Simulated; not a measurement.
`C[CH2][Ga]([F])[F]` + CH₃OH → `C[O][Ga]([F])[F]` + `CC` at 700 K and 1 bar (ligand exchange at a Ga–C bond).

Program: an electronic-structure code. Geometries: PBE0-D4/def2-TZVP. ΔE: electronic, gas phase. CCSD(T)/CBS is the MP2 limit (def2-TZVPP, def2-QZVPP) plus CCSD(T) − MP2 in def2-TZVPP, frozen cores. This one scheme is used for every species. For Ga outer-core shells are correlated without core-valence functions, which leaves a few kJ/mol of doubt a bond. Scalar relativity is left out up to krypton. One conformer a species, not always the lowest.

```
             species  CCSD(T)/CBS energy (Eh)  H − E (kJ/mol)  S (J/(mol·K))
`C[CH2][Ga]([F])[F]`              -2202.73789           257.3          478.1
               CH₃OH               -115.61712           170.8          288.5
  `C[O][Ga]([F])[F]`              -2238.65049           188.8          456.9
                `CC`                -79.71954           238.1          289.3
```

H − E and S are ideal-gas, rigid-rotor, harmonic terms from PBE0-D4/def2-TZVP, for one conformer and one mirror image of each species. 1 Eh = 2625.50 kJ/mol, R = 8.31446 J/(mol·K).

**Question.** By hand: ΔE, ΔH, ΔS and ΔG.

**Answer.** ΔE = (-2238.65049) + (-79.71954) − (-2202.73789) − (-115.61712) = -0.01502 Eh = -39.4 kJ/mol. Δ(H − E) = 188.8 + 238.1 − 257.3 − 170.8 = -1.2, so ΔH = -40.6 kJ/mol. ΔS = 456.9 + 289.3 − 478.1 − 288.5 = -20.4 J/(mol·K). ΔG = -40.6 − 700 × (-20.4)/1000 = -26.3 kJ/mol.

**Question.** By hand: the equilibrium constant, and the temperature at which ΔG would vanish if ΔH and ΔS stayed fixed.

**Answer.** log₁₀ K = −ΔG/(RT ln 10) = 2.0. ΔG = 0 at ΔH/ΔS = 1990 K.

TΔS isn't small against ΔH here. A doubt of 5 kJ/mol in ΔE shifts log₁₀ K by 0.4 here. Other conformers and mirror images would add mixing entropy, several J/(mol·K) or more a flexible species. Modes under 60 cm⁻¹, often nearly free rotors, make the harmonic entropy too high. These are equilibria of isolated gas molecules and say nothing of rates. Largest T1 diagnostic: 0.014 (customary marks: 0.02 for closed shells, 0.045 for open ones).

Wall-clock times of runs on species here (6 to 10 atoms): PBE0-D4/def2-TZVPP single point (4 runs), 0.65 to 7 s each on 2 to 4 threads; PBE0-D4/def2-TZVP relaxation (4 runs), 2.7 s to 2 min each on 2 to 4 threads; MP2/def2-QZVPP single point (2 runs), 25 to 46 s each on 4 threads; PBE0-D4/def2-TZVP vibrational analysis (4 runs), 20 s to 5.2 min each on 2 to 4 threads; CCSD(T)/def2-TZVPP single point (4 runs), 6 s to 3.9 min each on 2 to 4 threads; CCSD(T)/def2-QZVPP single point (2 runs), 87 s to 4.8 min each on 2 threads. The processor was Arm Neoverse V1 (where recorded). Some hosts were shared, and the program was a development build.
